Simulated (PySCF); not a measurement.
Zn(OMe)(NH2) (CH₅NOZn), SMILES C[O][Zn][NH2].

Coordinates come from a PBE0-D3(BJ)/def2-SVP optimisation. The structure was generated by enumeration; whether it is a known compound was not checked. Other conformers were not sampled.

Two levels are set side by side: TDDFT-PBE/def2-SVPD (PySCF) and TDDFT-LC-ωPBE/def2-SVPD (PySCF). Vertical, same geometry. The lowest singlet is HOMO−1→LUMO 100 % with PBE and HOMO→LUMO 82 % with the other functional; states are paired by order. Differences are taken from unrounded values.

| quantity | TDDFT-PBE |
|---|---|
| lowest singlet excitation (eV) | 4.32 |
| lowest triplet excitation (TDA) (eV) | 3.93 |
| first bright state (f over 0.05) (eV) | 4.51 |
| its oscillator strength | 0.07 |

Question: These are the TDDFT-PBE values. What does TDDFT-LC-ωPBE give? (The exact figures need the calculation; the answer reports its results.)

Answer: 
| quantity | TDDFT-LC-ωPBE | TDDFT-PBE minus TDDFT-LC-ωPBE |
|---|---|---|
| lowest singlet excitation (eV) | 5.77 | -1.44 |
| lowest triplet excitation (TDA) (eV) | 5.11 | -1.17 |
| first bright state (f over 0.05) (eV) | 5.77 | -1.26 |
| its oscillator strength | 0.09 | -0.02 |

Functionals without exact exchange tend to place singlet excitations lower, as here. Differences between two approximate levels are no errors against the true value.

Rough cost on one machine, each run with all the roots and properties that it gave: TDDFT-LC-ωPBE against TDDFT-PBE about 6 times.
